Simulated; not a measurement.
Reactions of C4H8O2Si, SMILES `C#C[SiH](OC)OC`.

Calculated with an electronic-structure code (gas phase, PBE0-D4/def2-TZVP geometries, no zero-point term in ΔE). CCSD(T)/CBS adds triple-zeta CCSD(T) − MP2 to the extrapolated MP2 energy (def2 sets, frozen cores). This one scheme is used for every species, atoms too. DFT in def2-TZVPP. B3LYP here is the variant with VWN-RPA as its local correlation; programs differ in this. No spin–orbit coupling; open shells (•) take unrestricted orbitals. Spin–orbit coupling would lower the free atoms: a little for C, O, Si. def2 core potentials past Kr. For Br, I outer-core shells are correlated without core-valence functions, so the limit isn't a true one: a few kJ/mol of doubt a bond, and 10 to 20 or more in all where bonds break to atoms. Scalar relativity is left out up to krypton. Each species was taken in one conformer, which may not be the lowest.

```csv
reaction,ωB97X-V (kcal/mol),B3LYP-D4 (kcal/mol)
`C#C[SiH](OC)OC` + `COB(C)N` → `C#C[SiH](C)OC` + `COB(N)OC`,-2.0,-1.8
`C#C[SiH](OC)OC` + H–F → `CO[SiH](F)OC` + acetylene,-29.2,-28.6
`C#C[SiH](OC)OC` + HI → `CO[SiH](I)OC` + acetylene,-12.9,-12.7
`C#C[SiH](OC)OC` + `BBr` → `CO[SiH](Br)OC` + `BC#C`,-7.3,-8.3
`C#C[SiH](OC)OC` → 4 C• + 8 H• + 2 O• + Si•,1470.6,1468.9
`C#C[SiH](OC)OC` + `O[SiH2]I` → `CO[SiH](I)OC` + `C#C[SiH2]O`,-0.9,-1.1
`C#C[SiH](OC)OC` + `OCF` → `C#COCF` + `CO[SiH2]OC`,34.3,34.6
`C#C[SiH](OC)OC` + CH₄ → `C#C[SiH](C)OC` + CH₃OH,26.3,27.4
`C#C[SiH](OC)OC` + `C#[C][AlH][CH3]` → `CO[SiH2]OC` + `C#[C][Al]([CH3])[C]#C`,-5.2,-5.2
`C#C[SiH](OC)OC` + `CBF` → `C#CB(C)F` + `CO[SiH2]OC`,-1.1,-1.5
```

(1) Give the CCSD(T)/CBS values in the same order. (An estimate is asked.)

Largest T1 diagnostic: 0.014, for `BC#C`.

Answers

(1) The calculation gave: -1.6, -27.8, -13.9, -6.5, 1472.0, -1.2, 38.0, 26.5, -5.6, -0.6 kcal/mol.

Wall-clock times of runs on species here (2 to 15 atoms): PBE0-D4/def2-TZVPP single point (23 runs), 0.15 to 14 s each on 2 to 8 threads, plus one NVIDIA H100 GPU for 5 of the runs; PBE0-D4/def2-TZVP vibrational analysis (17 runs), 1.2 s to 3.4 min each on 2 to 8 threads, plus one NVIDIA H100 GPU for one of the runs. They ran on various AMD EPYC, Arm Neoverse and Intel Xeon processors (where recorded). Some hosts and some GPUs were shared, so the times are rough. The program was a development build.
